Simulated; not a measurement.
Th, configuration [Rn] 7s2 6d(up 1, down 1) (spins set by hand, not the high-spin state). All-electron calculation, scalar-relativistic Kohn-Sham, BLYP, spin-polarised, spherical densities, finite nucleus; Fermi nuclear charge, rms radius 5.7848 fm. Program: a radial shooting solver on a logarithmic mesh with Libxc functionals.

Normalised radial functions P(r) = r R(r), r in bohr:

| r | 6s | 7s |
|---|---|---|
| 0.002362 | 0.1004 | 0.0345 |
| 0.003817 | 0.1203 | 0.0413 |
| 0.006169 | 0.1247 | 0.0428 |
| 0.00989 | 0.0924 | 0.0317 |
| 0.01598 | 0.0004 | 0.0001 |
| 0.02583 | -0.1333 | -0.0458 |
| 0.04174 | -0.1837 | -0.0630 |
| 0.06746 | 0.0194 | 0.0068 |
| 0.109 | 0.2671 | 0.0917 |
| 0.1762 | -0.0547 | -0.0196 |
| 0.2847 | -0.3475 | -0.1179 |
| 0.4601 | 0.3794 | 0.1334 |
| 0.7436 | 0.2224 | 0.0541 |
| 1.192 | -0.8731 | -0.2842 |
| 1.927 | -0.7092 | 0.0747 |
| 3.114 | -0.1342 | 0.5530 |
| 5.032 | -0.0052 | 0.4240 |
| 8.132 | 0.0000 | 0.1123 |
| 13.14 | 0.0000 | 0.0083 |

6s: eigenvalue -45.654 eV, 5 radial nodes at r = 0.0160, 0.0655, 0.168, 0.372, 0.815 bohr, <r> = 1.53 bohr, 90 % of the charge inside 2.18 bohr. 7s: eigenvalue -4.244 eV, 6 radial nodes at r = 0.0160, 0.0655, 0.168, 0.369, 0.791, 1.82 bohr, <r> = 4.08 bohr, 90 % of the charge inside 5.97 bohr.

Timing: the run behind this took 0.35 s of wall time on one thread (processor not recorded).
